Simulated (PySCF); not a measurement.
Saddle point of CH₈AlNO, singlet (CH₆AlNO ([CH3][Al]([NH2])[OH]) + H₂ → CH₅AlO ([CH3][AlH][OH]) + NH₃ (still joined by a long Al–N bond); bonds formed: Al1–H6, N2–H5; bonds broken: H5–H6; bonds weakened to dative contacts: Al1–N2), PBE0-D4/def2-TZVP structure:

```
12
angstrom
Al -0.0834 0.2054 -0.3354
N 1.5104 0.6410 0.5836
C -1.0502 -1.3932 0.2106
O 0.0390 0.7998 -1.9301
H 0.4060 1.3983 0.9246
H -0.5821 1.5845 0.7509
H 1.9212 0.0641 1.3039
H 2.2298 1.1737 0.1131
H -1.1041 -1.4821 1.2998
H -0.5625 -2.2972 -0.1687
H -2.0780 -1.4009 -0.1648
H -0.6459 0.7066 -2.5876
```

Energies are electronic, without zero-point energy. Barriers and step energies count from the start structure reached by relaxing down the imaginary mode; all methods use the PBE0-D4 structures, on which another method's saddle can fall below an end. Program: PySCF 2.14 with density fitting (its default auxiliary sets; JK sets also for MP2 and CCSD(T)). Basis: def2-TZVPP, with def2-QZVPP for the basis limit. Cores are frozen in the correlated methods. B3LYP uses VWN-RPA correlation. Extrapolation: Hartree–Fock as exp(−7.88 √X), correlation as X^−2.97.

| method | barrier (kcal/mol) | step energy (kcal/mol) |
| --- | --- | --- |
| SPW92 | ? | -12.06 |
| PBE-D4 | 16.19 | -8.16 |
| r2SCAN-D4 | ? | -8.39 |
| PBE0-D4 | 17.90 | -9.98 |
| B3LYP-D4 | 21.15 | -7.49 |
| BHLYP-D4 | 23.41 | -9.56 |
| wB97M-V | 21.96 | -8.58 |
| HF | ? | -10.14 |
| MP2 | 22.58 | -7.58 |
| CCSD | 23.79 | -9.35 |
| CCSD(T) | 22.57 | -9.00 |

(1) Fill in the withheld barriers. (To be estimated.)

No T1 diagnostic of these runs exceeds 0.012.

Results:

(1) By the calculation: HF 30.84; SPW92 9.38; r2SCAN-D4 17.58 kcal/mol. Each is the energy of the saddle less that of the start structure, by the same method.

For comparison, the barrier by CCSD(T) at an estimated basis limit (MP2 extrapolated from triple and quadruple zeta, plus CCSD(T) − MP2 in triple zeta) is 22.79 kcal/mol.

Labels in which every atom is bracketed show which atoms are joined, not bond orders.

For scale, one of the runs: CCSD(T)/def2-TZVPP, 247 basis functions, launched by `OMP_NUM_THREADS=4 python run.py`. Time: 18 min of wall clock on 4 CPU threads of an Arm Neoverse V1; the host was shared. Peak host memory: 4.9 GiB.
